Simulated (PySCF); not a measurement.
BeCl₂ (SMILES [Cl][Be][Cl]), singlet, geometry from GFN2-xTB (such geometries of metal compounds can be far from the true shape).

PySCF was given this input:
```python
from pyscf import gto, scf, dft

mol = gto.Mole()
mol.atom = '''
    Be    0.00000000    0.00000000    0.00000000
    Cl    0.00000000    0.00000000    1.76296633
    Cl   -0.00000000   -0.00000000   -1.76296633
'''
mol.basis = 'sto-3g'
mol.verbose = 3
mol.build()

mf = dft.UKS(mol)
mf.xc = 'pbe0'
mf.kernel()
```

Question: What is the computed total energy (PBE0/STO-3G (PySCF))?

Answer: -924.8019 Eh

Question: Give the number of basis functions at the level PBE0/STO-3G.

Answer: 23

Question: What Mulliken (on the basis functions themselves) charges in atom order does PBE0/STO-3G give?

Answer: Be1 0.38, Cl2 -0.19, Cl3 -0.19

Question: Estimate the dipole moment that PBE0/STO-3G returns for this input.

Answer: 0.00 D

Question: Give the nuclear repulsion energy at the level PBE0/STO-3G.

Answer: 84.1957 Eh

Question: What HOMO energy does PBE0/STO-3G give?

Answer: -8.16 eV
